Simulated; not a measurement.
The numbers below are computed, except where a source is named.
Removal energies from the americium ion Am13+, [Hg] 6p(1/2: 2, 3/2: 0), by Delta-SCF beside the eigenvalue of the level emptied. Level of theory: Dirac Kohn-Sham, BLYP, spin-unpolarised, spherical densities, finite nucleus; Fermi nuclear charge, rms radius of each element as measured or else 0.836 A^(1/3) + 0.57 fm (a radial shooting solver on a logarithmic mesh with Libxc functionals). Sub-shells are occupied by j as written (lower j first in brackets).

removed from,final configuration,Delta-SCF (eV),-eigenvalue (eV)
6p1/2,"[Hg] 6p(1/2: 1, 3/2: 0)",226.78,217.92
6s1/2,"[Xe] 4f14 5d10 6s1 6p(1/2: 2, 3/2: 0)",252.55,243.21
5d5/2,"[Xe] 4f14 5d(3/2: 4, 5/2: 5) 6s2 6p(1/2: 2, 3/2: 0)",337.25,323.92
5d3/2,"[Xe] 4f14 5d(3/2: 3, 5/2: 6) 6s2 6p(1/2: 2, 3/2: 0)",348.75,335.12

Timing: 5 timed runs behind this needed 0.22 to 0.23 s of wall time each (median 0.23 s), on one thread (processor not recorded).
